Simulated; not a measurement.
Saddle point of CH8SSi2, closed shell (CH₈SSi₂ ([CH3][SiH]([SiH3])[SH]) → Si₂H₄S ([SiH3][SiH][S]) + CH₄; bonds formed: C2–H4; bonds broken: Si1–C2, S3–H4), PBE0-D4/def2-TZVP structure:

```json
{"atom": "Si1", "x (Å)": "-0.0184", "y (Å)": "-0.1744", "z (Å)": "-0.9833"}
{"atom": "C2", "x (Å)": "0.8448", "y (Å)": "1.3107", "z (Å)": "0.2318"}
{"atom": "S3", "x (Å)": "1.6930", "y (Å)": "-0.9391", "z (Å)": "-1.7683"}
{"atom": "H4", "x (Å)": "1.4845", "y (Å)": "0.4647", "z (Å)": "-0.6046"}
{"atom": "H5", "x (Å)": "-0.9064", "y (Å)": "0.6846", "z (Å)": "-1.8192"}
{"atom": "Si6", "x (Å)": "-1.2308", "y (Å)": "-1.3538", "z (Å)": "0.6392"}
{"atom": "H7", "x (Å)": "0.9522", "y (Å)": "0.9408", "z (Å)": "1.2489"}
{"atom": "H8", "x (Å)": "-0.0524", "y (Å)": "1.9283", "z (Å)": "0.1232"}
{"atom": "H9", "x (Å)": "1.6796", "y (Å)": "1.9808", "z (Å)": "-0.0078"}
{"atom": "H10", "x (Å)": "-2.2812", "y (Å)": "-0.4999", "z (Å)": "1.2611"}
{"atom": "H11", "x (Å)": "-0.2899", "y (Å)": "-1.8182", "z (Å)": "1.6915"}
{"atom": "H12", "x (Å)": "-1.8751", "y (Å)": "-2.5242", "z (Å)": "-0.0126"}
```

Energies are electronic, without zero-point energy. Barriers and step energies count from the start structure reached by relaxing down the imaginary mode; all methods use the PBE0-D4 structures, on which another method's saddle can fall below an end. Basis: def2-TZVPP, with def2-QZVPP for the basis limit; cores frozen in the correlated methods. B3LYP uses VWN-RPA correlation. Extrapolation: Hartree–Fock as exp(−7.88 √X), correlation as X^−2.97.

| method | barrier (eV) | step energy (eV) |
| --- | --- | --- |
| SPW92 | 1.934 | 1.163 |
| PBE-D4 | 2.088 | 0.944 |
| BLYP-D4 | 2.252 | 0.771 |
| r2SCAN-D4 | 2.206 | 1.001 |
| B97M-V | 2.289 | 0.911 |
| PBE0-D4 | 2.278 | 1.080 |
| B3LYP-D4 | 2.395 | 0.899 |
| r2SCAN0-D4 | 2.340 | 1.093 |
| BHLYP-D4 | ? | 1.031 |
| CAM-B3LYP-D4 | 2.510 | 1.033 |
| wB97X-V | 2.515 | 1.137 |
| wB97M-V | ? | 1.050 |
| B2PLYP | ? | 0.917 |
| PBE-QIDH | 2.402 | 1.129 |
| RPA on PBE | 2.500 | 0.917 |
| HF | 3.030 | 0.995 |
| MP2 | 2.374 | 1.005 |
| CCSD | 2.610 | 1.024 |
| CCSD(T) | 2.488 | 0.980 |

Fill in the withheld barriers. (To be estimated.)

By the calculation: BHLYP-D4 2.625; wB97M-V 2.448; B2PLYP 2.424 eV. Each is the energy of the saddle less that of the start structure, by the same method.

For comparison, the barrier by CCSD(T) at an estimated basis limit (MP2 extrapolated from triple and quadruple zeta, plus CCSD(T) − MP2 in triple zeta) is 2.421 eV.

T1 diagnostic: at most 0.017.

Labels in which every atom is bracketed show which atoms are joined, not bond orders.

For scale, one of the runs: CCSD(T)/def2-TZVPP, 269 basis functions, launched by `dft run in.yaml --threads 4 --pin off --events-out ev --progress --plain --max-ram 9574MiB`. The run took 2 min on 4 CPU threads of an Arm Neoverse V2 (shared host), with 6.2 GiB of host memory at its peak.
